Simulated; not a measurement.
Reactions of GaH₈NSi₂ (`[SiH3][NH][GaH][SiH3]`).

Isolated molecules relaxed with PBE0-D4/def2-TZVP; ΔE leaves out vibrations. CCSD(T)/CBS is the MP2 limit (def2-TZVPP, def2-QZVPP) plus CCSD(T) − MP2 in def2-TZVPP, frozen cores. For Ga outer-core shells are correlated without core-valence functions, which leaves a few kJ/mol of doubt a bond. Scalar relativity is left out up to krypton. Each species was taken in one conformer, which may not be the lowest.

Q: Order these by ΔE at CCSD(T)/CBS, lowest first. (An estimate is asked.)
A. `[SiH3][NH][GaH][SiH3]` + `OC(S)S` → `OC(S)S[SiH3]` + `[NH2][GaH][SiH3]`
B. `[SiH3][NH][GaH][SiH3]` + `O[SiH]([SiH3])S` → `[SiH3][GaH][SH]` + `O[SiH]([SiH3])N[SiH3]`
C. `[SiH3][NH][GaH][SiH3]` + `OC(O)O` → `OC(O)O[SiH3]` + `[NH2][GaH][SiH3]`
D. `[SiH3][NH][GaH][SiH3]` + `CNC` → `CN(C)[SiH3]` + `[NH2][GaH][SiH3]`

A: B (-10.7 kcal/mol), C (-7.3 kcal/mol), A (-1.1 kcal/mol), D (+2.6 kcal/mol).

Largest T1 diagnostic: 0.015, for `[NH2][GaH][SiH3]`.

Wall times of runs on species here: PBE0-D4/def2-TZVP vibrational analysis (7 runs), 61 s to 2.4 min each. They ran on 2 to 4 threads of various AMD EPYC, Arm Neoverse and Intel Xeon processors (where recorded). Some shared hosts; development build.
